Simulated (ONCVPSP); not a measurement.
**PW91 ONCV dataset for protactinium (Pa), scalar-relativistic all-electron reference.**

* Element: Pa (Z = 91)
* Generator: ONCVPSP 4.0.1
* Type: optimised norm-conserving Vanderbilt (ONCV)
* Functional: PW91
* Relativity: scalar-relativistic
* Frozen core: [Xe] 4f14 5d10
* Valence charge: 13
* Reference configuration: 5f2 6s2 6p6 6d1 7s2
* Partial waves: 6s+7s: rc 2.65 bohr, ncon 4, nbas 7, qcut 3.8 1/bohr, 3 projectors, debl 3.6 Ha; 6p: rc 2.85 bohr, ncon 3, nbas 8, qcut 4.5 1/bohr, 3 projectors, debl 0.5 Ha; 6d: rc 4.00 bohr, ncon 4, nbas 9, qcut 3.2 1/bohr, 2 projectors, debl 0.9 Ha; 5f: rc 2.05 bohr, ncon 4, nbas 8, qcut 7.1 1/bohr, 2 projectors, debl 2.2 Ha
* Local potential: polynomial inside 1.85 bohr (lpopt 5, dvloc0 2 Ha)
* Core correction: Teter function, fcfact 4.25, rcfact 1.05

In the p channel the program set the typed energies aside and used -0.824, 0.250, 0.750 Ha.

Poles of the logarithmic derivatives, all-electron (AE) and pseudo (PS). s: poles at -1.6, 2.2 (AE) and -1.6, 2.2 (PS) Ha. p: poles at -0.6, 2.6 (AE) and -0.6, 2.6 (PS) Ha. d: poles at 0.1, 1.5, 3.8 (AE) and 0.1, 1.5, 2.7 (PS) Ha. f: poles at 0.3 (AE) and 0.3 (PS) Ha. Test radii: s 2.69, p 2.89, d 4.06, f 2.08 bohr.

* Cutoffs needed: 23 Ha and 42 Ha (the cutoffs (Ha) at which the residual kinetic energy of the hardest occupied pseudo-wave falls to 1 and 0.1 mHa per electron)
* Ghost test: no bound ghost flagged; GHOST(+) flagged for s at 166.1 eV
* Configuration tests: 2 of 4 tests not solved or not reliable
* rms error of d²Exc/dni dnj: 5.68 mHa without and 3.49 mHa with the model core

Time and hardware: the ONCVPSP run behind this needed 8.4 s (wall time) on one thread (processor not recorded).
